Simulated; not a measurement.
Series SiHX3: PBE0-D4/def2-TZVP single points on relaxed structures, gas phase. Core potentials for I, no spin–orbit coupling. Binding counts from free atoms in the multiplicity of their measured ground term, without zero-point energy. A dash marks a value that wasn't run or was left out as unsound. The structures are stationary points that may keep the symmetry of their start. Remarks come from the PBE and PBE0 runs and from stability tests at other levels; not every state was tested. A HOMO above zero means that the electron is unbound at that level and held by the basis, or that self-interaction error raises the level; the energy of removing that electron tells which. HOMO above LUMO (over both spins in singlets and doublets, within one spin in higher multiplets; at PBE or PBE0), or a gap under 0.15 eV within one spin, warns that the state may not be the lowest or that an electron is smeared out.

| species | atoms | state | geometry | HOMO (eV) | LUMO (eV) | gap (eV) | vertical IE (eV) | vertical triplet (eV) | binding per atom (eV) | point group (within 0.1 Å) | remarks |
| --- | --- | --- | --- | --- | --- | --- | --- | --- | --- | --- | --- |
| SiHI3 | 5 | singlet | r2SCAN-D4/def2-SVP | -7.66 | -2.19 | 5.48 | 9.35 | 4.05 | 2.45 | C3v | – |
| SiHBr3 | 5 | singlet | r2SCAN-D4/def2-SVP | -8.59 | -1.22 | 7.38 | 10.49 | 5.77 | 2.85 | C3v | – |
| SiHF3 | 5 | singlet | PBE0-D4/def2-TZVP | -11.22 | 1.04 | 12.26 | 14.07 | – | 4.30 | C3v | – |
| SiH(SiH3)3 (Si4H10) | 14 | singlet | PBE-D4/def2-SVP | -8.00 | -0.32 | 7.68 | 9.70 | 5.67 | 2.94 | – | gap within one spin near zero at PBE or PBE0 (+1 doublet), HOMO above LUMO (+1 doublet) |
| SiH(vinyl)3 (C6H10Si) | 17 | singlet | B3LYP-D4/def2-SVP | -7.59 | -0.62 | 6.97 | 9.26 | 4.04 | 4.29 | – | gap within one spin near zero at PBE or PBE0 (+1 doublet) |
| SiH(NHMe)3 (C3H13N3Si) | 20 | singlet | r2SCAN-D4/def2-SVP | -6.18 | 1.14 | 7.32 | 7.98 | 5.79 | 3.84 | – | gap within one spin near zero at PBE or PBE0 (+1 doublet), gap within one spin near zero at PBE or PBE0 (triplet) |
| SiH(NHEt)3 (C6H19N3Si) | 29 | singlet | r2SCAN-D4/def2-SVP | -6.17 | 1.17 | 7.34 | 7.80 | 5.89 | 3.99 | – | gap within one spin near zero at PBE or PBE0 (triplet) |
| SiH(NMeEt)3 (C9H25N3Si) | 38 | singlet | PBE-D4/def2-SVP | -5.86 | 0.84 | 6.70 | – | – | 4.03 | – | HOMO above zero (triplet) |

The gap (eV) runs from 5.48 (SiHI3) to 12.26 (SiHF3). The vertical IE (eV) runs from 7.80 (SiH(NHEt)3) to 14.07 (SiHF3). The vertical triplet (eV) runs from 4.04 (SiH(vinyl)3) to 5.89 (SiH(NHEt)3).

Wall-clock times, where recorded: PBE0-D4/def2-TZVP relaxation (5 atoms), 3.3 s; PBE0-D4/def2-TZVP single point (22 runs, 5 to 38 atoms), 0.81 to 87 s each; r2SCAN-D4/def2-SVP relaxation (4 runs, 5 to 29 atoms), 7.5 to 89 s each; B3LYP-D4/def2-SVP relaxation (17 atoms), 67 s; PBE-D4/def2-SVP relaxation (2 runs, 14 to 38 atoms), 18 s to 2.3 min each. They ran on 4 threads of various Arm Neoverse and Intel Xeon processors. Launch command of the longest: `dft run in.yaml --threads 4 --pin off --events-out ev --progress --plain --max-ram 6963MiB`. Each time covers all that its run computed. The hosts were shared, and the program was a development build.
